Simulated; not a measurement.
Nudged elastic band run: C3H2Se

Input:

```yaml
crystal:
  periodic: [false, false, false]
  atoms:
    - { symbol: C, position_ang: [0.380601, 1.299049, -0.830322] }
    - { symbol: C, position_ang: [0.130399, 0.30888, -0.165668] }
    - { symbol: C, position_ang: [-0.140958, -0.830994, 0.612861] }
    - { symbol: Se, position_ang: [-1.55471, -1.889877, 0.409685] }
    - { symbol: H, position_ang: [0.588803, 2.169834, -1.424244] }
    - { symbol: H, position_ang: [0.595864, -1.056881, 1.397687] }
magnetization:
  spin_polarized: true
basis:
  gaussian: { orbitals: def2-SVP }
hamiltonian:
  xc: b3lyp
  dispersion: d4
neb:
  order_check: false
  images: 9
  f_tol: 0.05
  max_iterations: 52
  final_atoms:
    - { symbol: C, position_ang: [0.316618, 1.53106553, -1.08381042] }
    - { symbol: C, position_ang: [0.2860753, 0.59100076, -0.28752105] }
    - { symbol: C, position_ang: [0.39098868, -0.39857123, 0.65988114] }
    - { symbol: Se, position_ang: [-0.94293114, -1.63517599, 0.67515506] }
    - { symbol: H, position_ang: [0.36523499, 2.35801031, -1.76697485] }
    - { symbol: H, position_ang: [-0.41598683, -2.44631838, 1.80326911] }
  initial_path:
    images:
      - { positions_ang: [[0.380601, 1.299049, -0.830322], [0.130399, 0.30888, -0.165668], [-0.140958, -0.830994, 0.612861], [-1.55471, -1.889877, 0.409685], [0.588803, 2.169834, -1.424244], [0.595864, -1.056881, 1.397687]] }
      - { positions_ang: [[0.37277462, 1.33116782, -0.86415694], [0.15431223, 0.34986702, -0.18359975], [-0.08933798, -0.77995544, 0.60885176], [-1.48817265, -1.85791951, 0.43529327], [0.5569008, 2.1921695, -1.46882727], [0.49352198, -1.23531838, 1.47243792]] }
      - { positions_ang: [[0.36494823, 1.36328664, -0.89799189], [0.17822546, 0.39085404, -0.20153149], [-0.03771796, -0.72891689, 0.60484253], [-1.42163531, -1.82596202, 0.46090155], [0.5249986, 2.214505, -1.51341054], [0.39117997, -1.41375577, 1.54718885]] }
      - { positions_ang: [[0.35712185, 1.39540546, -0.93182683], [0.20213869, 0.43184105, -0.21946324], [0.01390206, -0.67787833, 0.60083329], [-1.35509796, -1.79400452, 0.48650982], [0.4930964, 2.23684049, -1.55799381], [0.28883795, -1.59219315, 1.62193977]] }
      - { positions_ang: [[0.34929547, 1.42752428, -0.96566177], [0.22605192, 0.47282807, -0.23739499], [0.06552208, -0.62683978, 0.59682405], [-1.28856061, -1.76204703, 0.51211809], [0.46119421, 2.25917599, -1.60257708], [0.18649594, -1.77063053, 1.69669069]] }
      - { positions_ang: [[0.34146908, 1.4596431, -0.99949671], [0.24996515, 0.51381509, -0.25532673], [0.1171421, -0.57580122, 0.59281481], [-1.22202327, -1.73008954, 0.53772637], [0.42929201, 2.28151149, -1.64716035], [0.08415392, -1.94906792, 1.77144162]] }
      - { positions_ang: [[0.33649887, 1.47392759, -1.01635945], [0.25718718, 0.52925222, -0.2617656], [0.17191142, -0.54035522, 0.60622808], [-1.16620484, -1.71110683, 0.5652121], [0.4164806, 2.29681126, -1.67112325], [-0.01587423, -2.04851801, 1.77780711]] }
      - { positions_ang: [[0.33152865, 1.48821207, -1.0332222], [0.26440921, 0.54468936, -0.26820446], [0.22668073, -0.50490922, 0.61964135], [-1.11038642, -1.69212412, 0.59269784], [0.4036692, 2.31211102, -1.69508615], [-0.11590238, -2.1479681, 1.78417261]] }
      - { positions_ang: [[0.32655844, 1.50249656, -1.05008494], [0.27163124, 0.56012649, -0.27464332], [0.28145005, -0.46946323, 0.63305461], [-1.05456799, -1.67314141, 0.62018358], [0.3908578, 2.32741078, -1.71904905], [-0.21593053, -2.2474182, 1.79053811]] }
      - { positions_ang: [[0.32158822, 1.51678105, -1.06694768], [0.27885327, 0.57556363, -0.28108218], [0.33621937, -0.43401723, 0.64646788], [-0.99874956, -1.6541587, 0.64766932], [0.37804639, 2.34271055, -1.74301195], [-0.31595868, -2.34686829, 1.79690361]] }
      - { positions_ang: [[0.316618, 1.53106553, -1.08381042], [0.2860753, 0.59100076, -0.28752105], [0.39098868, -0.39857123, 0.65988114], [-0.94293114, -1.63517599, 0.67515506], [0.36523499, 2.35801031, -1.76697485], [-0.41598683, -2.44631838, 1.80326911]] }
```

Launched with:

```bash
$ dft run input.yaml --threads 2 --pin off --max-ram 3072MiB --backend cpu --events-out ev --progress --plain --runs-dir out
```

Output, in part (warnings, iteration lines, the closing report on the highest movable image, with atoms numbered from 0):

```
NEB end point (image 0): max|allowed force component| = 4.539e-3 eV/Å (the criterion of neb.relax_end_points is 1.000e-2)
NEB end point (image 10): max|allowed force component| = 2.194e-2 eV/Å (the criterion of neb.relax_end_points is 1.000e-2)
NEB iter   1: max|band force component| = 2.868e0 eV/Å  barrier→ = 3.7235 eV  barrier← = 1.9286 eV  Δτ_max = 0.2000 Å  (1036 SCF iters)
NEB iter   2: max|band force component| = 1.529e0 eV/Å  barrier→ = 3.1064 eV  barrier← = 1.3115 eV  Δτ_max = 0.1688 Å  (447 SCF iters)
NEB iter   3: max|band force component| = 2.012e0 eV/Å  barrier→ = 3.2167 eV  barrier← = 1.4218 eV  Δτ_max = 0.0839 Å  (395 SCF iters)
NEB iter   4: max|band force component| = 5.928e-1 eV/Å  barrier→ = 3.1991 eV  barrier← = 1.4042 eV  Δτ_max = 0.0180 Å  (424 SCF iters)
NEB iter   5: max|band force component| = 2.247e-1 eV/Å  barrier→ = 3.1874 eV  barrier← = 1.3925 eV  CI = image 5  Δτ_max = 0.0127 Å  (433 SCF iters)
NEB iter   6: max|band force component| = 1.021e-1 eV/Å  barrier→ = 3.1842 eV  barrier← = 1.3893 eV  CI = image 5  Δτ_max = 0.0239 Å  (438 SCF iters)
NEB iter   7: max|band force component| = 3.284e-1 eV/Å  barrier→ = 3.1835 eV  barrier← = 1.3886 eV  CI = image 5  Δτ_max = 0.0120 Å  (371 SCF iters)
NEB iter   8: max|band force component| = 2.417e-1 eV/Å  barrier→ = 3.1833 eV  barrier← = 1.3884 eV  CI = image 5  Δτ_max = 0.0120 Å  (370 SCF iters)
NEB iter   9: max|band force component| = 1.405e-1 eV/Å  barrier→ = 3.1833 eV  barrier← = 1.3884 eV  CI = image 5  Δτ_max = 0.0120 Å  (379 SCF iters)
NEB iter  10: max|band force component| = 1.257e-1 eV/Å  barrier→ = 3.1833 eV  barrier← = 1.3884 eV  CI = image 5  Δτ_max = 0.0120 Å  (347 SCF iters)
NEB iter  11: max|band force component| = 5.248e-2 eV/Å  barrier→ = 3.1833 eV  barrier← = 1.3883 eV  CI = image 5  Δτ_max = 0.0223 Å  (396 SCF iters)
NEB iter  12: max|band force component| = 8.168e-1 eV/Å  barrier→ = 3.1833 eV  barrier← = 1.3883 eV  CI = image 5  Δτ_max = 0.0112 Å  (412 SCF iters)
NEB iter  13: max|band force component| = 1.335e-1 eV/Å  barrier→ = 3.1832 eV  barrier← = 1.3883 eV  CI = image 5  Δτ_max = 0.0194 Å  (347 SCF iters)
NEB iter  14: max|band force component| = 1.854e-1 eV/Å  barrier→ = 3.1832 eV  barrier← = 1.3883 eV  CI = image 5  Δτ_max = 0.0097 Å  (314 SCF iters)
NEB iter  15: max|band force component| = 5.233e-2 eV/Å  barrier→ = 3.1832 eV  barrier← = 1.3883 eV  CI = image 5  Δτ_max = 0.0092 Å  (295 SCF iters)
NEB iter  16: max|band force component| = 1.029e-1 eV/Å  barrier→ = 3.1832 eV  barrier← = 1.3883 eV  CI = image 5  Δτ_max = 0.0046 Å  (317 SCF iters)
NEB iter  17: max|band force component| = 2.694e-2 eV/Å  barrier→ = 3.1832 eV  barrier← = 1.3883 eV  CI = image 5  Δτ_max = 0.0000 Å  (939 SCF iters)
Total energy: -68477.96041488 eV, -2516.5186292182 hartree
Atom 0 at     0.351067     1.450173    -0.986021 Å, force     0.000089    -0.000149     0.000198 eV/Å
Atom 1 at     0.190904     0.469719    -0.257939 Å, force    -0.000125     0.000558    -0.000576 eV/Å
Atom 2 at     0.112641    -0.588567     0.603226 Å, force     0.000345    -0.000420     0.000616 eV/Å
Atom 3 at    -1.222219    -1.890332     0.676900 Å, force    -0.000121     0.000051    -0.000140 eV/Å
Atom 4 at     0.500053     2.307463    -1.615528 Å, force    -0.000121    -0.000021    -0.000075 eV/Å
Atom 5 at     0.067552    -1.748445     1.579362 Å, force    -0.000066    -0.000019    -0.000024 eV/Å
Dipole moment:    -0.098064     0.063981    -0.133872 e Å
```

It converged. A vibrational analysis at the climbing image gives one clearly imaginary mode, 1725i cm⁻¹: a first-order saddle point.

Final band (atoms are numbered from 1 in the order of the input):

```json
{"image": "0", "path coordinate (Å)": "0.00", "energy (kJ/mol)": "0.0", "C3–H6 (Å)": "1.10", "Se4–H6 (Å)": "2.51"}
{"image": "1", "path coordinate (Å)": "0.24", "energy (kJ/mol)": "10.8", "C3–H6 (Å)": "1.10", "Se4–H6 (Å)": "2.38"}
{"image": "2", "path coordinate (Å)": "0.47", "energy (kJ/mol)": "58.7", "C3–H6 (Å)": "1.10", "Se4–H6 (Å)": "2.17"}
{"image": "3", "path coordinate (Å)": "0.71", "energy (kJ/mol)": "146.6", "C3–H6 (Å)": "1.15", "Se4–H6 (Å)": "1.95"}
{"image": "4", "path coordinate (Å)": "0.94", "energy (kJ/mol)": "255.0", "C3–H6 (Å)": "1.29", "Se4–H6 (Å)": "1.75"}
{"image": "5", "path coordinate (Å)": "1.18", "energy (kJ/mol)": "307.1", "C3–H6 (Å)": "1.52", "Se4–H6 (Å)": "1.58"}
{"image": "6", "path coordinate (Å)": "1.43", "energy (kJ/mol)": "271.9", "C3–H6 (Å)": "1.78", "Se4–H6 (Å)": "1.48"}
{"image": "7", "path coordinate (Å)": "1.68", "energy (kJ/mol)": "220.3", "C3–H6 (Å)": "2.04", "Se4–H6 (Å)": "1.46"}
{"image": "8", "path coordinate (Å)": "1.93", "energy (kJ/mol)": "187.0", "C3–H6 (Å)": "2.28", "Se4–H6 (Å)": "1.47"}
{"image": "9", "path coordinate (Å)": "2.18", "energy (kJ/mol)": "175.4", "C3–H6 (Å)": "2.43", "Se4–H6 (Å)": "1.48"}
{"image": "10", "path coordinate (Å)": "2.43", "energy (kJ/mol)": "173.2", "C3–H6 (Å)": "2.48", "Se4–H6 (Å)": "1.49"}
```

Run time: 4.4 min on 2 threads of Intel(R) Xeon(R) 6975P-C (Granite Rapids) (shared host), peak memory 0.3 GiB.
